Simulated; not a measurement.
Series: H-ended zinc-blende SiC [110] rods of face-fused cages. All species are isolated molecules in the gas phase. Each species was relaxed from one start; no search for lower structures was made at this level. All members: neutral, multiplicity 1. Level: PBE-D3(BJ)/def2-SVP.

| species | n (atoms other than H) | 1/n | HOMO–LUMO gap (eV) |
|---|---|---|---|
| C23Si23H52 rod of 10 cages | 46 | 0.0217 | 4.35 |
| C19Si19H44 rod of 8 cages | 38 | 0.0263 | withheld |
| C15Si15H36 rod of 6 cages | 30 | 0.0333 | 4.73 |
| C11Si11H28 rod of 4 cages | 22 | 0.0455 | 5.10 |
| C7Si7H20 rod of 2 cages | 14 | 0.0714 | 5.72 |

### Question
Fit HOMO–LUMO gap = a + b·x to the 4 complete rows by least squares, with x = 1/n. Give a, b and the rms residual, and predict the withheld value.

### Answer
Means of the 4 rows: x̄ = 0.042975, ȳ = 4.975 eV. Σ(x − x̄)² = 0.0013606 and Σ(x − x̄)(y − ȳ) = 0.037159, so b = 27.311 and a = ȳ − b·x̄ = 3.801 eV. The rms residual is 0.040 eV. At x = 0.0263 the line gives 4.52 eV. The run for C19Si19H44 rod of 8 cages gave 4.50 eV, so the line is off by 0.02 eV, within twice the rms residual.

Codes: unnamed code.
